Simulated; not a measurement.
Reactions of C2H6F2Ti (`[CH3][Ti]([CH3])([F])[F]`).

Program: an electronic-structure code. Geometries: PBE0-D4/def2-TZVP. ΔE: electronic, gas phase. CCSD(T)/CBS is the MP2 limit (def2-TZVPP, def2-QZVPP) plus CCSD(T) − MP2 in def2-TZVPP, frozen cores. This one scheme is used for every species. DFT in def2-TZVPP. B3LYP here is the variant with VWN-RPA as its local correlation; programs differ in this. For Br, Ti outer-core shells are correlated without core-valence functions, which leaves a few kJ/mol of doubt a bond. Scalar relativity is left out up to krypton. One conformer a species, not always the lowest. Close contacts that the SMILES don't draw, and that count in the energies: Br···B 2.28 Å in `BC(F)Br`; Br···B 2.28 Å in `BC(C)Br`.

```csv
reaction,B3LYP-D4 (kJ/mol),PBE-D4 (kJ/mol),CCSD(T)/CBS(def2) (kJ/mol)
`[CH3][Ti]([CH3])([F])[F]` + `CC1=CC(C(F)(F)F)=[O+][Ti-]([F])([F])([F])[O]1` → `CC1=CC(C(F)(F)F)=[O+][Ti-]([CH3])([F])([F])[O]1` + `[CH3][Ti]([F])([F])[F]`,-22,-20,-24
`[CH3][Ti]([CH3])([F])[F]` + `FCOC(F)F` → `[CH3][Ti]([F])([F])[F]` + `CCOC(F)F`,-229,-232,-229
`[CH3][Ti]([CH3])([F])[F]` + `CC1=CC(C(F)(F)F)=[O+][Ti-]([OH])([Cl])([Cl])[O]1` → `CC1=CC(C(F)(F)F)=[O+][Ti-]([CH3])([F])([F])[O]1` + `[CH3][Ti]([OH])([Cl])[Cl]`,-31,-26,-35
`[CH3][Ti]([CH3])([F])[F]` + HCl → `[CH3][Ti]([F])([F])[Cl]` + CH₄,-196,-195,-190
`[CH3][Ti]([CH3])([F])[F]` + `BC(F)Br` → `[CH3][Ti]([F])([F])[F]` + `BC(C)Br`,-252,-251,-259
`[CH3][Ti]([CH3])([F])[F]` + CH₄ → `[CH3][Ti]([CH3])([CH3])[F]` + H–F,234,232,221
```

Largest T1 diagnostic: 0.022, for `[CH3][Ti]([OH])([Cl])[Cl]`.

Wall-clock times of runs on species here (2 to 21 atoms): CCSD(T)/def2-QZVPP single point (3 runs), 0.75 to 4.8 s each on 2 threads; CCSD(T)/def2-TZVPP single point (15 runs), 0.25 s to 7.6 min each on 2 to 11 threads, plus one NVIDIA H100 GPU for 3 of the runs. They ran on various AMD EPYC, Arm Neoverse and Intel Xeon processors (where recorded). Some hosts were shared with other jobs. The program was a development build.
